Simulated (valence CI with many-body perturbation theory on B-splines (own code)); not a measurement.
## Mt XCVII: electric-dipole lines

Computed by relativistic CI+MBPT: three valence electrons over a frozen Dirac-Fock core [Ne], a basis of 11 s, 11 p, 9 d, 7 f, 5 g, 2 h, 1 i functions for each j, with the one-electron correlation potential Σ1, the two-electron term Σ2, the three-electron term Σ3, Breit, model QED; selected CI, second order for the rest (own B-spline code, finite nucleus).

The last digits are not significant, and no measured levels were compared; by estimate large intervals hold to a few tenths of a per cent, small ones and those within an open d or f shell to about a per cent.

Lines 201 to 244 of 244 in falling wavelength, among levels below 6953.0 eV, chosen from the strongest by gf and those to the six lowest levels. Wavelengths and rates use the calculated energies. Electric multipoles are in the length gauge, E1 and E2 with the static RPA response of the core. Weak lines are less certain than strong ones. Lines between different terms over intervals too small for the method are left out, as are lines whose strength nearly cancels. The highest levels of a list are the least certain.

Levels are named by their leading jj configuration (3d3/2^4 stands for four electrons in 3d with j = 3/2), which in mixed levels can hold well under half, so a name can repeat and another be missing. Letters in brackets count levels of one name in rising energy.

```tsv
λ vac (nm)	Upper	Lower	A (s⁻¹)	S (a.u.)
0.3597	(3s 3p1/2 3d5/2) J=3/2	(3s 3p1/2^2) J=1/2	1.95e+12	1.79e-04
0.3596	(3s 3p3/2 3d5/2) J=3/2 [a]	(3s 3p1/2 3p3/2) J=5/2	1.00e+10	9.18e-07
0.3585	(3s 3p3/2 3d5/2) J=5/2 [a]	(3s 3p1/2 3p3/2) J=3/2 [a]	5.40e+09	7.37e-07
0.3581	(3s 3p3/2 3d5/2) J=1/2	(3s 3p1/2 3p3/2) J=3/2 [b]	4.64e+11	2.10e-05
0.3569	(3s 3p3/2 3d5/2) J=7/2 [b]	(3s 3p1/2 3p3/2) J=5/2	6.12e+11	1.10e-04
0.3563	(3s 3p3/2 3d5/2) J=3/2 [a]	(3s 3p1/2 3p3/2) J=3/2 [a]	2.82e+11	2.52e-05
0.3559	(3s 3p3/2 3d5/2) J=5/2 [b]	(3s 3p1/2 3p3/2) J=3/2 [b]	4.31e+11	5.75e-05
0.3539	(3s 3p3/2 3d5/2) J=3/2 [b]	(3s 3p1/2 3p3/2) J=5/2	4.07e+11	3.56e-05
0.3536	(3s 3p3/2 3d5/2) J=5/2 [b]	(3s 3p1/2 3p3/2) J=5/2	1.51e+11	1.98e-05
0.3512	(3p1/2 3p3/2 3d3/2) J=5/2 [a]	(3s^2 3p3/2) J=3/2	1.98e+10	2.54e-06
0.3508	(3s 3p3/2 3d5/2) J=3/2 [b]	(3s 3p1/2 3p3/2) J=3/2 [a]	1.01e+10	8.57e-07
0.3505	(3s 3p3/2 3d5/2) J=5/2 [b]	(3s 3p1/2 3p3/2) J=3/2 [a]	1.01e+11	1.29e-05
0.3482	(3p1/2 3d3/2^2) J=5/2	(3s 3p1/2 3p3/2) J=3/2 [b]	6.87e+10	8.59e-06
0.3461	(3p1/2^2 3d3/2) J=3/2	(3s^2 3p1/2) J=1/2	3.70e+10	3.03e-06
0.3460	(3p1/2 3d3/2^2) J=5/2	(3s 3p1/2 3p3/2) J=5/2	1.53e+10	1.88e-06
0.3453	(3s 3d3/2^2) J=3/2	(3s^2 3p3/2) J=3/2	7.33e+09	5.96e-07
0.3447	(3p1/2 3p3/2 3d3/2) J=5/2 [b]	(3s^2 3p3/2) J=3/2	8.54e+10	1.04e-05
0.3440	(3p1/2 3p3/2 3d3/2) J=1/2 [b]	(3s^2 3p3/2) J=3/2	1.81e+10	7.28e-07
0.3430	(3p1/2 3d3/2^2) J=5/2	(3s 3p1/2 3p3/2) J=3/2 [a]	1.03e+10	1.23e-06
0.3414	(3p1/2 3p3/2 3d3/2) J=3/2 [b]	(3s^2 3p3/2) J=3/2	2.08e+10	1.63e-06
0.3408	(3p1/2 3d3/2^2) J=1/2	(3s 3p1/2 3p3/2) J=3/2 [b]	1.01e+10	3.94e-07
0.3405	(3p1/2 3d3/2^2) J=3/2	(3s 3p1/2 3p3/2) J=3/2 [b]	4.87e+10	3.80e-06
0.3393	(3s 3d3/2^2) J=5/2	(3s^2 3p3/2) J=3/2	2.71e+10	3.13e-06
0.3384	(3p1/2 3d3/2^2) J=3/2	(3s 3p1/2 3p3/2) J=5/2	1.30e+09	9.98e-08
0.3355	(3p1/2 3d3/2^2) J=3/2	(3s 3p1/2 3p3/2) J=3/2 [a]	2.17e+09	1.62e-07
0.3057	(3p1/2 3p3/2 3d5/2) J=5/2 [a]	(3s^2 3p3/2) J=3/2	1.16e+09	9.81e-08
0.3030	(3s 3d3/2 3d5/2) J=5/2 [a]	(3s^2 3p3/2) J=3/2	1.49e+09	1.23e-07
0.3030	(3p1/2 3p3/2 3d5/2) J=1/2	(3s^2 3p3/2) J=3/2	5.73e+09	1.57e-07
0.2995	(3s 3d3/2 3d5/2) J=5/2 [b]	(3s^2 3p3/2) J=3/2	7.09e+09	5.64e-07
0.2985	(3s 3d3/2 3d5/2) J=3/2 [b]	(3s^2 3p3/2) J=3/2	6.24e+09	3.28e-07
0.2975	(3s 3d3/2 3d5/2) J=1/2	(3s^2 3p3/2) J=3/2	2.60e+10	6.77e-07
0.2256	(3p1/2 3p3/2^2) J=3/2	(3s 3p1/2^2) J=1/2	2.58e+09	5.84e-08
0.2248	(3s 3p3/2 3d3/2) J=3/2 [a]	(3s 3p1/2^2) J=1/2	1.02e+10	2.29e-07
0.2244	(3p1/2 3p3/2^2) J=1/2	(3s 3p1/2^2) J=1/2	4.36e+10	4.86e-07
0.2241	(3s 3p3/2^2) J=1/2	(3s^2 3p1/2) J=1/2	4.61e+10	5.11e-07
0.2236	(3s 3p3/2^2) J=3/2	(3s^2 3p1/2) J=1/2	1.74e+10	3.84e-07
0.2223	(3s 3p3/2 3d3/2) J=3/2 [b]	(3s 3p1/2^2) J=1/2	5.37e+09	1.17e-07
0.2048	(3s 3p3/2 3d5/2) J=1/2	(3s 3p1/2^2) J=1/2	1.12e+10	9.53e-08
0.2042	(3s 3p3/2 3d5/2) J=3/2 [b]	(3s 3p1/2^2) J=1/2	6.92e+09	1.16e-07
0.1854	(3p1/2 3p3/2 3d5/2) J=1/2	(3s^2 3p1/2) J=1/2	1.07e+10	6.72e-08
0.1851	(3p1/2 3p3/2 3d5/2) J=3/2 [b]	(3s^2 3p1/2) J=1/2	1.49e+10	1.86e-07
0.1851	(3s 3d3/2 3d5/2) J=3/2 [a]	(3s^2 3p1/2) J=1/2	8.99e+09	1.13e-07
0.1838	(3s 3d3/2 3d5/2) J=3/2 [b]	(3s^2 3p1/2) J=1/2	7.63e+10	9.35e-07
0.1834	(3s 3d3/2 3d5/2) J=1/2	(3s^2 3p1/2) J=1/2	8.53e+10	5.19e-07
```

Time and hardware: the run behind this took 1.7 min of wall time on one thread of Arm Neoverse V1. The host was shared with other jobs, which can slow a run.
